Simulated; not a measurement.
Reactions of GaH$_{3}$O$_{2}$Se, SMILES `[OH][Ga]([OH])[SeH]`.

Gas-phase electronic energies from the program, PBE0-D4/def2-TZVP geometries. CBS: MP2 limit from def2 TZ/QZ plus the TZ coupled-cluster correction, frozen cores. This one scheme is used for every species. def2 core potentials past Kr. For Br, Ga, Ge, In, Se outer-core shells are correlated without core-valence functions, which leaves a few kJ/mol of doubt a bond. Scalar relativity is left out up to krypton. One conformer a species, not always the lowest.

```csv
reaction,MP2/CBS(def2) (kJ/mol),HF/CBS(def2) (kJ/mol),CCSD/CBS(def2) (kJ/mol),CCSD(T)/CBS(def2) (kJ/mol)
`[OH][Ga]([OH])[SeH]` + `CBr` → `[OH][Ga]([OH])[Br]` + `C[SeH]`,-33,-42,-33,-32
`[OH][Ga]([OH])[SeH]` + H₂Se → `[SeH][SeH]` + `[OH][GaH][OH]`,102,98,100,99
`[OH][Ga]([OH])[SeH]` + `[AlH2][CH2]Cl` → `Cl[CH2][AlH][SeH]` + `[OH][GaH][OH]`,-42,-27,-38,-40
`[OH][Ga]([OH])[SeH]` + `C[CH2][InH2]` → `C[CH2][Ga]([OH])[OH]` + `[SeH][InH2]`,-47,-45,-48,-47
`[OH][Ga]([OH])[SeH]` + `[CH3][InH][Cl]` → `[CH3][In]([Cl])[SeH]` + `[OH][GaH][OH]`,-26,-19,-22,-23
`[OH][Ga]([OH])[SeH]` + `FC[SiH2]Br` → `[SeH][SiH2]Br` + `[OH][Ga]([OH])[CH2]F`,40,58,43,42
`[OH][Ga]([OH])[SeH]` + `C[O][GeH2][OH]` → `C[O][GeH2][SeH]` + `[OH][Ga]([OH])[OH]`,11,22,14,13
`[OH][Ga]([OH])[SeH]` + `CBCl` → `CB(Cl)[SeH]` + `[OH][GaH][OH]`,21,44,26,23
`[OH][Ga]([OH])[SeH]` + `C=N` → `N=C[SeH]` + `[OH][GaH][OH]`,123,135,127,124
`[OH][Ga]([OH])[SeH]` + `C#CSC` → `CSC#C[SeH]` + `[OH][GaH][OH]`,131,140,136,133
```

Largest T1 diagnostic: 0.015, for `[OH][GaH][OH]`.

Wall times of runs on species here (3 to 12 atoms): PBE0-D4/def2-TZVP relaxation (26 runs), 3.7 s to 2.7 min each on 2 to 4 threads, plus one NVIDIA H100 GPU for 2 of the runs; PBE0-D4/def2-TZVP vibrational analysis (23 runs), 4.5 s to 2.8 min each on 2 to 4 threads, plus one NVIDIA H100 GPU for one of the runs. They ran on various AMD EPYC and Arm Neoverse processors (where recorded). Some hosts and some GPUs were shared, and the program was a development build.
